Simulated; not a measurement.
An input meant for C₁₂H₁₂O₃W⁺, that is W(mesitylene)(CO)3 with one electron fewer (charge 1, doublet).

```yaml
crystal:
  periodic: [true, true, true]
  atoms:
    - {symbol: C, position_ang: [-2.897029, -0.452678, 0.840309]}
    - {symbol: C, position_ang: [-1.411445, -0.215267, 0.793123]}
    - {symbol: C, position_ang: [-0.500995, -1.326354, 0.814174]}
    - {symbol: C, position_ang: [0.913265, -1.116402, 0.766084]}
    - {symbol: C, position_ang: [1.861461, -2.285188, 0.784995]}
    - {symbol: C, position_ang: [1.420748, 0.227532, 0.777447]}
    - {symbol: C, position_ang: [0.531044, 1.347525, 0.755475]}
    - {symbol: C, position_ang: [1.068685, 2.753352, 0.763309]}
    - {symbol: C, position_ang: [-0.885877, 1.115106, 0.803865]}
    - {symbol: C, position_ang: [1.077134, -1.166730, -2.298840]}
    - {symbol: C, position_ang: [0.411425, 1.521217, -2.307595]}
    - {symbol: C, position_ang: [-1.583817, -0.399192, -2.266478]}
    - {symbol: O, position_ang: [1.753255, -1.880502, -2.935965]}
    - {symbol: O, position_ang: [0.674397, 2.465098, -2.949845]}
    - {symbol: O, position_ang: [-2.549771, -0.642199, -2.883261]}
    - {symbol: W, position_ang: [-0.015254, -0.006983, -1.110027]}
    - {symbol: H, position_ang: [-3.454187, 0.397606, 0.402712]}
    - {symbol: H, position_ang: [-3.175147, -1.369482, 0.285623]}
    - {symbol: H, position_ang: [-3.231295, -0.577117, 1.892546]}
    - {symbol: H, position_ang: [-0.897628, -2.350927, 0.814824]}
    - {symbol: H, position_ang: [2.790795, -2.057892, 0.228172]}
    - {symbol: H, position_ang: [1.399956, -3.184164, 0.333590]}
    - {symbol: H, position_ang: [2.142995, -2.532573, 1.830901]}
    - {symbol: H, position_ang: [2.505984, 0.396331, 0.749555]}
    - {symbol: H, position_ang: [2.075002, 2.801420, 0.305148]}
    - {symbol: H, position_ang: [0.403092, 3.441136, 0.207007]}
    - {symbol: H, position_ang: [1.148301, 3.126696, 1.806713]}
    - {symbol: H, position_ang: [-1.575103, 1.970651, 0.796389]}
basis:
  gaussian: {orbitals: def2-TZVP, fitting: {mean_field: def2-universal-jkfit}}
total_charge: 1
magnetization: {spin_polarized: true, initial_magnetization: 1}
hamiltonian: {xc: {name: r2SCAN50}, dispersion: d4}
output: {forces: true}
```

```sh
$ dft run in.yaml --threads 2 --pin off --events-out ev --progress --plain --max-ram 22528MiB --backend cuda --devices 0, --max-vram 18GiB
```

Output, abridged:

```
Error: YAML parse error: error: line 2 column 3: crystal: missing field `lattice` (a structure is typed as `lattice` and `atoms`, a molecule's as `atoms` in Å alone, or read from a run's directory, `checkpoint`)
 --> <input>:2:3
1 | crystal:
2 |   periodic: [true, true, true]
3 |   atoms:
4 |     - {symbol: C, position_ang: [-2.897029, -0.452678, 0.840309]}
```

In this input the species is marked periodic without a cell. The input was rejected before any iteration.

Run time: the calculation behind this (28 atoms in its input) lasted 0.06 s of wall time on one NVIDIA H100 GPU, with 2 threads of AMD EPYC 7R13. The host and GPU were shared with other jobs. The program was a development build.
